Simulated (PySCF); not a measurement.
Order these species by their calculated properties.

All species are isolated and taken at one optimised geometry, non-relativistic unless stated. Electronic properties by PySCF.

The conformers computed, where there is a choice (atom-mapped SMILES and torsion angles):
- `[CH2:1][C@@H:2]([CH:3]=[O:4])[CH2:5][CH:6]=[O:7]`: C1–C2–C3–O4 -21°, C1–C2–C5–C6 -77°, C2–C5–C6–O7 -24°
- `[CH3:1][NH:2][C:3](=[O:4])[C@H:5]1[CH:6][O:7][CH2:8]1`: C1–N2–C3–O4 -1°, N2–C3–C5–C6 -9°
- `[CH2:1]=[CH:2][c:3]1[n:4][cH:5][cH:6][n:7][c:8]1[Cl:9]`: C1–C2–C3–N4 0°
- `[CH:1]#[C:2][CH2:3][CH2:4][O:5][CH:6][OH:7]`: C2–C3–C4–O5 68°, C3–C4–O5–C6 -169°, C4–O5–C6–O7 170°, H–O7–C6–O5 17°
- `[CH2:1]=[C:2]([CH3:3])[CH2:4][C:5]#[N:6]`: C1–C2–C4–C5 113°
- `[CH3:1][C:2](=[O:3])[O:4][C:5]1[CH2:6][CH2:7]1`: C1–C2–O4–C5 -175°, C2–O4–C5–C6 -130°

The conformers of `NC(=O)[C@@H]1C[CH]OC1` [doublet state] aren't listed.

Question: Rank by smallest rotational constant, highest first (GFN2-xTB).
A. `C=C(C)CC#N`
B. `[CH2][C@@H](C=O)CC=O` [radical]
C. `C#CCCO[CH]O` [radical]
D. `CC(=O)O[C]1CC1` [radical]
E. `C=Cc1nccnc1Cl`
F. `CNC(=O)[C@H]1[CH]OC1` [radical]

Answer: A (2.082 GHz), B (1.905 GHz), D (1.462 GHz), F (1.212 GHz), C (1.150 GHz), E (0.819 GHz).

Question: Rank by isotropic g value, highest first (unrestricted B3LYP/pcH-1, mean-field spin–orbit at GFN2-xTB geometries).
A. `[CH2][C@@H](C=O)CC=O` [radical]
B. `CC(=O)O[C]1CC1` [radical]
C. `C#CCCO[CH]O` [radical]
D. `NC(=O)[C@@H]1C[CH]OC1` [radical]
E. `CNC(=O)[C@H]1[CH]OC1` [radical]

Answer: E (2.00363), D (2.00340), C (2.00324), B (2.00294), A (2.00263).

Q: By how much do the two ends of that ranking differ?

A: By 0.00100, between `CNC(=O)[C@H]1[CH]OC1` [doublet state] and `[CH2][C@@H](C=O)CC=O` [doublet state].

Timing: 7 timed runs behind this (inputs of 13 to 16 atoms) took 15 to 77 s of wall time each (median 52 s), on one thread of Arm Neoverse V1 or Arm Neoverse V2 (where recorded). Some hosts were shared with other jobs, which can slow a run.
